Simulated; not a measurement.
Reactions of C10H19N, SMILES `CCCCCCCCCC#N`.

Computed with an electronic-structure code on PBE0-D4/def2-TZVP structures; ΔE is electronic, products minus reactants. CCSD(T)/CBS adds triple-zeta CCSD(T) − MP2 to the extrapolated MP2 energy (def2 sets, frozen cores). This one scheme is used for every species, atoms too. DFT in def2-TZVPP. B3LYP here is the variant with VWN-RPA as its local correlation; programs differ in this. Open shells (•) are unrestricted, without spin–orbit coupling. Spin–orbit coupling would lower the free atoms: a little for C. One conformer a species, not always the lowest.

```csv
reaction,B3LYP-D4 (kcal/mol),PBE-D4 (kcal/mol),CCSD(T)/CBS(def2) (kcal/mol)
`CCCCCCCCCC#N` + H₂ → `CCCC#N` + `CCCCCC`,-18.8,-17.7,-17.4
`CCCCCCCCCC#N` + `C#N` → `N#CCCC#N` + `CCCCCCC`,-10.2,-10.6,-8.1
`CCCCCCCCCC#N` → 10 C• + 19 H• + N•,2969.2,3032.0,2964.0
`CCCCCCCCCC#N` + `CC` → `CCCCCCCC#N` + `CCCC`,-4.2,-4.3,-4.5
`CCCCCCCCCC#N` + H₂S → `CCCCCCCS` + `CCC#N`,-2.0,-2.4,-1.0
```

Largest T1 diagnostic: 0.014, for `C#N`.

Wall times of runs on species here: PBE0-D4/def2-TZVP vibrational analysis (8 runs), 0.15 s to 3.1 min each. They ran on 2 to 4 threads of Arm Neoverse V1 or Arm Neoverse V2 (where recorded). Some shared hosts; development build.
